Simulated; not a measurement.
Minus the highest occupied eigenvalue as an estimate of the ionisation energy, Cm80+ to Cm95+. The LB94 potential has the -1/r tail that LDA and GGA lack but no energy functional. All-electron calculation, non-relativistic Kohn-Sham, LB94 model potential, spin-polarised, spherical densities, point nucleus; open shells are filled with parallel spins first (spin-orbit coupling, left out, can overturn this in heavy ions); relativity is left out, which matters for an element this heavy. Program: a radial shooting solver on a logarithmic mesh with Libxc functionals.

| species | configuration | HOMO | -e(HOMO) (eV) | <r> (bohr) | IE, NIST (eV) | kind |
|---|---|---|---|---|---|---|
| Cm80+ | [Ne] 3s2 3p4 | 3p down | 10756.9 | 0.143 | 11100 | theory |
| Cm81+ | [Ne] 3s2 3p3 | 3p up | 10943.5 | 0.142 | 11270 | theory |
| Cm82+ | [Ne] 3s2 3p2 | 3p up | 11105.9 | 0.142 | 12740 | theory |
| Cm83+ | [Ne] 3s2 3p1 | 3p up | 11268.3 | 0.141 | 12950 | theory |
| Cm84+ | [Ne] 3s2 | 3s | 11600.4 | 0.150 | 13350 | theory |
| Cm85+ | [Ne] 3s1 | 3s up | 11761.9 | 0.150 | 13550 | theory |
| Cm86+ | [Ne] | 2p | 27109 | 0.0546 | 27740 | theory |
| Cm87+ | [He] 2s2 2p5 | 2p down | 27527 | 0.0543 | 28180 | theory |
| Cm88+ | [He] 2s2 2p4 | 2p down | 27941 | 0.0541 | 28700 | theory |
| Cm89+ | [He] 2s2 2p3 | 2p up | 28461 | 0.0538 | 29100 | theory |
| Cm90+ | [He] 2s2 2p2 | 2p up | 28888 | 0.0536 | 34600 | theory |
| Cm91+ | [He] 2s2 2p1 | 2p up | 29310 | 0.0534 | 35200 | theory |
| Cm92+ | [He] 2s2 | 2s | 29908 | 0.0635 | 36000 | theory |
| Cm93+ | [He] 2s1 | 2s up | 30293 | 0.0633 | 36493 | theory |
| Cm94+ | [He] | 1s | 123537 | 0.0157 | 143311 | theory |
| Cm95+ | 1s1 | 1s up | 125161 | 0.0156 | 145740 | theory |

Reference values: NIST Atomic Spectra Database (exp. = measured, semi-emp. = semi-empirical, theory = theoretical value adopted there). Relativity is left out here, which matters for elements this heavy. Open shells are spherical and high-spin; term and fine-structure splittings are not resolved. For the highly charged ions the gap to NIST does not measure LB94 alone. Relativity, which these runs lack, binds the s electron of Cm95+ more strongly by about 21000 eV (Dirac minus Schroedinger energy of a one-electron ion with the same level; inner penetration adds to it), while NIST minus -e(HOMO) is 20579 eV. Steps in the NIST column where removal passes from j = l + 1/2 to j = l - 1/2 have no counterpart in these runs.

Time and hardware: 16 timed runs behind this took 0.04 to 0.13 s of wall time each (median 0.09 s), on one thread (processor not recorded).
